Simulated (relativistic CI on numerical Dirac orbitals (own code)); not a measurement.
# Sensitivity of the levels of Fl79+ to α and to the nuclear radius

Computed by Dirac-Coulomb-Breit CI, separate exchange-only KLI orbitals for each configuration, derivatives by finite differences, unscaled Slater integrals, QED left out (own radial code, finite nucleus).

CI space (outside the closed core [Ar] 3d10): 4s²4p⁵, 4s²4p⁴4d, 4s4p⁶, 4s²4p⁴4f, 4s4p⁵4d, 4s4p⁵4f. Double excitations out of closed p, d and f shells are left out; levels of such configurations are missing from the list, as are those of other unlisted configurations, and high levels can miss mixing partners.

With x = (α/α₀)² − 1 an excitation energy changes as ω = ω₀ + qx; K = 2q/ω₀ is the relative enhancement. Terms are leading LS components, so labels can repeat. The field-shift factor is F = δν/δ⟨r²⟩ for the transition from the lowest level.

Lowest level 4s²4p⁵ ²P°3/2.

| Level | ω₀ (cm⁻¹) | q (cm⁻¹) | K | F (GHz/fm²) |
| --- | --- | --- | --- | --- |
| 4s²4p⁴4d ²D3/2 | 2451004 | 252500 | 0.206 | 632 |
| 4s²4p⁴4d ⁴D5/2 | 2507136 | 261300 | 0.208 | 633 |
| 4s²4p⁴4d ⁴P1/2 | 2512960 | 261400 | 0.208 | 593 |
| 4s²4p⁴4d ²F7/2 | 2519094 | 249700 | 0.198 | 621 |
| 4s²4p⁴4d ²D3/2 | 2658444 | 263300 | 0.198 | 642 |
| 4s²4p⁴4d ²F7/2 | 3922811 | 1.8e+06 | 0.917 | 1130 |
| 4s²4p⁴4d ⁴F9/2 | 3933602 | 1.798e+06 | 0.914 | 1120 |
| 4s²4p⁴4d ²P1/2 | 4018705 | 1.818e+06 | 0.905 | 997 |
| 4s²4p⁴4d ²D5/2 | 4138547 | 1.808e+06 | 0.874 | 1160 |
| 4s²4p⁴4d ²P3/2 | 4233400 | 1.824e+06 | 0.862 | 1140 |
| 4s²4p⁴4d ²D5/2 | 4284299 | 1.829e+06 | 0.854 | 1100 |
| 4s²4p⁴4f ²F°5/2 | 6784131 | 1.828e+06 | 0.539 | 1650 |
| 4s²4p⁴4f ⁴D°3/2 | 6814090 | 1.829e+06 | 0.537 | 1660 |

At this charge energies of transitions that change n are usually good to better than 1 %, and those within a shell (Δn = 0) to a few per cent.
